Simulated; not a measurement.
`CC[O][AlH2]` → `C[O][AlH2]` + `[CH2]` (triplet)  (formal loss of a carbene)

Gas-phase electronic energies from the program, PBE0-D4/def2-TZVP geometries. CCSD(T)/CBS adds triple-zeta CCSD(T) − MP2 to the extrapolated MP2 energy (def2 sets, frozen cores). This one scheme is used for every species. DFT in def2-TZVPP. B3LYP here is the variant with VWN-RPA as its local correlation; programs differ in this. Triplets are unrestricted, without spin–orbit coupling. One conformer a species, not always the lowest.

CCSD(T)/CBS gives +449.0 kJ/mol.

**Question.** Another level gave +440.6 kJ/mol. Which?
A. RPA@PBE/def2-TZVPP
B. r2SCAN0-D4/def2-TZVPP
C. B3LYP-D4/def2-TZVPP
D. PBE-D4/def2-TZVPP

**Answer.** C. B3LYP-D4 440.6, r2SCAN0-D4 422.7, RPA@PBE/def2-TZVPP 430.7, PBE-D4 454.2 kJ/mol.

**Question.** What do rigid-rotor, harmonic-oscillator terms from PBE0-D4/def2-TZVP frequencies (298.15 K, 1 bar) make of the CCSD(T)/CBS value? (Best estimate.)

**Answer.** The program gave: ΔZPE = -29.6 kJ/mol, ΔH = +426.5 kJ/mol, ΔS = 163 J/(mol·K), ΔG = +377.9 kJ/mol. Open shells count their whole term as degenerate.

Largest T1 diagnostic among the species: 0.012.

The D4 term adds +9.2 kJ/mol with B3LYP and +5.0 kJ/mol with PBE0; it sums over pairs of atoms, weighted by their polarisabilities, and B3LYP, whose exchange is more repulsive, gets the larger term. From r2SCAN to r2SCAN0 (25 % exact exchange), in def2-TZVPP and without D4, ΔE moves by −4.0 kJ/mol.

CCSD(T)/CBS has its own doubt, a few kJ/mol and more with outer-core shells, so smaller differences from it don't rank the levels.

Wall times of runs on species here (3 to 11 atoms): PBE-D4/def2-TZVPP single point (3 runs), 0.5 to 3.7 s each; B3LYP-D4/def2-TZVPP single point (3 runs), 0.66 to 7 s each; PBE0-D4/def2-TZVP relaxation (3 runs), 2.4 to 45 s each; PBE0-D4/def2-TZVP vibrational analysis (3 runs), 1.9 s to 3.3 min each. They ran on 2 to 4 threads of AMD EPYC 7R13 or Arm Neoverse V2 (where recorded). Some hosts were shared, and the program was a development build.
